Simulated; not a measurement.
Values are calculated unless marked as measured or tabulated.
Yb3+, 67 electrons, occupied as [Kr] 4d10 4f13 5s2 5p4 6s2 (not the ground configuration). Code: a radial shooting solver on a logarithmic mesh with Libxc functionals. Model: non-relativistic Kohn-Sham, LDA (Slater exchange, Perdew-Zunger correlation), spin-polarised, spherical densities, point nucleus; open shells are filled with parallel spins first (spin-orbit coupling, left out, can overturn this in heavy ions); relativity is left out, which matters for an element this heavy.

Normalised radial functions P(r) = r R(r), r in bohr:

| r | 6s up | 6s down |
|---|---|---|
| 0.0009649 | 0.0144 | 0.0142 |
| 0.001522 | 0.0219 | 0.0215 |
| 0.002383 | 0.0322 | 0.0316 |
| 0.003729 | 0.0455 | 0.0447 |
| 0.005837 | 0.0604 | 0.0594 |
| 0.009136 | 0.0717 | 0.0705 |
| 0.0143 | 0.0676 | 0.0665 |
| 0.02238 | 0.0313 | 0.0307 |
| 0.03531 | -0.0455 | -0.0447 |
| 0.05527 | -0.1151 | -0.1131 |
| 0.08651 | -0.0681 | -0.0670 |
| 0.1354 | 0.1143 | 0.1124 |
| 0.2119 | 0.1328 | 0.1305 |
| 0.3317 | -0.1711 | -0.1682 |
| 0.5192 | -0.1544 | -0.1520 |
| 0.8191 | 0.3253 | 0.3195 |
| 1.282 | 0.2154 | 0.2165 |
| 2.007 | -0.5145 | -0.4989 |
| 3.141 | -0.6523 | -0.6569 |
| 4.916 | -0.1968 | -0.2050 |
| 7.694 | -0.0113 | -0.0123 |

6s up: eigenvalue -27.465 eV, 5 radial nodes at r = 0.0276, 0.104, 0.264, 0.606, 1.48 bohr, <r> = 2.85 bohr, 90 % of the charge inside 4.02 bohr. 6s down: eigenvalue -27.079 eV, 5 radial nodes at r = 0.0276, 0.104, 0.264, 0.606, 1.48 bohr, <r> = 2.88 bohr, 90 % of the charge inside 4.06 bohr.

Run time: the run behind this took 0.24 s (wall time) on one thread (processor not recorded).
